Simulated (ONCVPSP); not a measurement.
**Ranking ONCV potentials for Fr**

All share these settings but for the change named:

Fr, optimised norm-conserving Vanderbilt (ONCV), made with ONCVPSP 4.0.1 (PBE, scalar-relativistic). Core [Xe] 4f14 5d10, reference 6s2 6p6 7s1. Waves: 6s+7s: rc 2.65 bohr, ncon 4, nbas 8, qcut 3.9 1/bohr, 2 projectors; 6p: rc 2.85 bohr, ncon 3, nbas 8, qcut 5.1 1/bohr, 2 projectors, debl 0.7 Ha; d scattering state at 0.25 Ha: rc 2.85 bohr, ncon 4, nbas 8, qcut 3.5 1/bohr, 2 projectors, debl 3.5 Ha. Local part: polynomial inside 2.15 bohr (lpopt 5, dvloc0 6 Ha). Core correction: Teter function, fcfact 3.5, rcfact 1.35.

Test errors are all-electron minus pseudo excitation energies from the reference, over 6s2 6p6 7s0; 6s2 6p6 7s0.5; 6s2 6p6 7s0 7p1; 6s1 6p6 7s1. None of these files shows a bound ghost.

The base gives 145.9 meV.

Of 6 variants that were run, those that failed, showed a ghost or another fault, or gave nearly equal values are left out.

A variant can come out equal or close to the base, since the largest error may sit in a test that the change hardly touches while other tests move.

Problem. Rank these variants by their largest absolute test error, smallest first.
A. p: qcut 5.7
B. p: qcut 3.9
C. p: qcut 4.7

Solution. B (115.4 meV), C (135.5 meV), A (160.5 meV).

Run times: 4 timed runs behind this took 4.5 to 4.6 s of wall time each, on one thread (processor not recorded).
